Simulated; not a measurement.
Reaction (formal exchange of groups at the Si–C bond): `C=CC[SiH](OC)OC` + `CCCI` → `CO[SiH](I)OC` + `C=CCCCC`

Calculated with an electronic-structure code (gas phase, PBE0-D4/def2-TZVP geometries, no zero-point term in ΔE). CCSD(T)/CBS is the MP2 limit (def2-TZVPP, def2-QZVPP) plus CCSD(T) − MP2 in def2-TZVPP, frozen cores. DFT in def2-TZVPP. B3LYP here is the variant with VWN-RPA as its local correlation; programs differ in this. Elements past krypton have def2 core potentials. For I outer-core shells are correlated without core-valence functions, which leaves a few kJ/mol of doubt a bond. Each species was taken in one conformer, which may not be the lowest.

| level | ΔE (kcal/mol) | difference from CCSD(T)/CBS |
| --- | --- | --- |
| PBE-D4 | -21.5 | 0.7 |
| r2SCAN-D4 | -22.2 | 0.0 |
| PBE0-D4 | -22.7 | -0.5 |
| B3LYP-D4 | -21.5 | 0.7 |
| ωB97X-V | -22.7 | -0.5 |
| ωB97M-V | -22.5 | -0.3 |
| B2PLYP | -21.6 | 0.6 |
| PBE | -21.1 | 1.1 |
| r2SCAN | -22.2 | 0.0 |
| PBE0 | -22.4 | -0.2 |
| B3LYP | -20.9 | 1.3 |
| HF/def2-TZVPP | -23.8 | -1.6 |
| MP2/def2-TZVPP | -22.7 | -0.5 |
| SCS-MP2/def2-TZVPP | -22.0 | 0.2 |
| CCSD/def2-TZVPP | -21.8 | 0.4 |
| CCSD(T)/def2-TZVPP | -21.4 | 0.8 |
| HF/def2-QZVPP | -23.8 | -1.6 |
| MP2/def2-QZVPP | -23.1 | -0.9 |
| SCS-MP2/def2-QZVPP | -22.5 | -0.3 |
| HF/CBS(def2) | -23.8 | -1.6 |
| MP2/CBS(def2) | -23.5 | -1.3 |
| CCSD/CBS(def2) | -22.6 | -0.4 |
| CCSD(T)/CBS | -22.2 | 0 |

Largest T1 diagnostic among the species: 0.011.

From PBE to PBE0 (25 % exact exchange), in def2-TZVPP and without D4, ΔE moves by −1.3 kcal/mol. In def2-TZVPP, CCSD(T) changes the Hartree–Fock value by +2.4 kcal/mol (the triples alone add +0.4 kcal/mol) and MP2 changes it by +1.1 kcal/mol.

CCSD(T)/CBS has its own doubt, a few kJ/mol and more with outer-core shells, so smaller differences from it don't rank the levels.

Wall times of runs on species here (11 to 20 atoms): PBE-D4/def2-TZVPP single point (4 runs), 2.3 to 12 s each on 2 to 4 threads, plus one NVIDIA H100 GPU for 3 of the runs; PBE0-D4/def2-TZVP relaxation (4 runs), 18 to 71 s each on 2 to 4 threads, plus one NVIDIA H100 GPU for 3 of the runs. They ran on AMD EPYC 7R13 or Arm Neoverse V2 (where recorded). Some hosts and some GPUs were shared with other jobs. The program was a development build.
